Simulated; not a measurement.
Reactions of `N[SiH](N)[SiH3]`.

Gas-phase electronic energies from the program, PBE0-D4/def2-TZVP geometries. CBS: MP2 limit from def2 TZ/QZ plus the TZ coupled-cluster correction, frozen cores. This one scheme is used for every species, atoms too. Double bonds are as drawn, so ΔE can hold a change between cis and trans. DFT in def2-TZVPP. Open shells (•) are unrestricted, without spin–orbit coupling. Spin–orbit coupling would lower the free atoms: a little for Si. Bonds to Se are less sure, by a few kJ/mol each and by 10 to 20 or more in all where they break to atoms, as the def2 sets lack core-valence functions. Scalar relativity is left out up to krypton. Each species was taken in one conformer, which may not be the lowest.

| reaction | r2SCAN-D4 (kJ/mol) |
| --- | --- |
| `N[SiH](N)[SiH3]` + `O[Si](O)(F)O[SiH3]` → `O[Si](F)(O[SiH3])O[SiH3]` + `N[SiH2]N` | -103 |
| `N[SiH](N)[SiH3]` + `B/C=C/O` → `B/C=C/O[SiH3]` + `N[SiH2]N` | -69 |
| `N[SiH](N)[SiH3]` + CH₃NH₂ → `CN[SiH](N)[SiH3]` + NH₃ | -2 |
| `N[SiH](N)[SiH3]` + NH₃ → `N[SiH](N)N` + SiH₄ | -74 |
| `N[SiH](N)[SiH3]` + `O[SiH3]` → `N[SiH]([SiH3])O[SiH3]` + NH₃ | -65 |
| `N[SiH](N)[SiH3]` → 8 H• + 2 N• + 2 Si• | 3851 |
| `N[SiH](N)[SiH3]` + H₂S → `N[SiH](N)S` + SiH₄ | -82 |
| `N[SiH](N)[SiH3]` → `N[Si]N` + SiH₄ | 123 |
| `N[SiH](N)[SiH3]` + H₂Se → `N[SiH]([SiH3])[SeH]` + NH₃ | -13 |
| `N[SiH](N)[SiH3]` + `OP[SiH3]` → `OP([SiH3])[SiH3]` + `N[SiH2]N` | -26 |

Task: Give the CCSD(T)/CBS values in the same order. (An estimate is asked.)

Result: The calculation gave: -112, -80, -3, -79, -67, 3881, -83, 111, -15, -27 kJ/mol.

Largest T1 diagnostic: 0.014, for `OP([SiH3])[SiH3]`.

Wall-clock times of runs on species here (3 to 15 atoms): PBE0-D4/def2-TZVPP single point (20 runs), 0.25 to 7 s each on 2 to 4 threads, plus one NVIDIA H100 GPU for 3 of the runs; PBE0-D4/def2-TZVP vibrational analysis (14 runs), 2.9 s to 3.9 min each on 2 to 4 threads. They ran on various AMD EPYC, Arm Neoverse and Intel Xeon processors (where recorded). Some hosts and some GPUs were shared, so the times are rough. The program was a development build.
